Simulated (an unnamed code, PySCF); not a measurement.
Gas-phase reaction 6 R1 + R2 → 3 P1 + 4 P2, each structure at its B3LYP-D3(BJ)/def2-SVP stationary point, reached from a drawn start (curvature not checked).
R1, H2 (SMILES [H][H]) (charge 0, multiplicity 1, Z-matrix in Å and degrees):
```
H
H 1 0.7609
```
P1: H2O (SMILES O), charge 0, multiplicity 1.
P2: SiH4 (SMILES [SiH4]), charge 0, multiplicity 1.
R2: H10O3Si4 (SMILES [SiH3]O[SiH](O[SiH3])O[SiH3]), charge 0, multiplicity 1.

P less R. No zero-point or thermal terms. One arrangement of each flexible species, with no search for the lowest.

Correlated levels freeze the cores. CBS: X⁻³ extrapolation of the correlation energy, Hartree–Fock from the larger set.

Codes used: unnamed code (Gaussian basis) for Hartree–Fock, density functionals and correlated methods; PySCF for the D3/D4 terms. All values are computed, each at the level named.

```json
[
 {"level": "HF/cc-pV(Q+d)Z", "reaction energy (kJ/mol)": "472.9"},
 {"level": "PBE-D4/def2-TZVPP", "reaction energy (kJ/mol)": "455.2"},
 {"level": "r2SCAN-D3(BJ)/def2-TZVPP", "reaction energy (kJ/mol)": "511.5"},
 {"level": "B3LYP-D3(BJ)/def2-TZVPP", "reaction energy (kJ/mol)": "501.7"},
 {"level": "PBE0/def2-TZVPP", "reaction energy (kJ/mol)": "425.4"},
 {"level": "PBE0-D4/def2-TZVPP", "reaction energy (kJ/mol)": "455.8"},
 {"level": "wB97M-V/def2-TZVPP", "reaction energy (kJ/mol)": "?"},
 {"level": "MP2/CBS(cc-pV(T+d)Z, cc-pV(Q+d)Z)", "reaction energy (kJ/mol)": "?"},
 {"level": "SCS-MP2/cc-pV(D+d)Z", "reaction energy (kJ/mol)": "?"}
]
```

Problem. Fill in the missing entries.

Solution. 
- wB97M-V/def2-TZVPP, reaction energy (kJ/mol): 497.1
- MP2/CBS(cc-pV(T+d)Z, cc-pV(Q+d)Z), reaction energy (kJ/mol): 543.9
- SCS-MP2/cc-pV(D+d)Z, reaction energy (kJ/mol): 434.2

The unnamed code is an electronic-structure program.
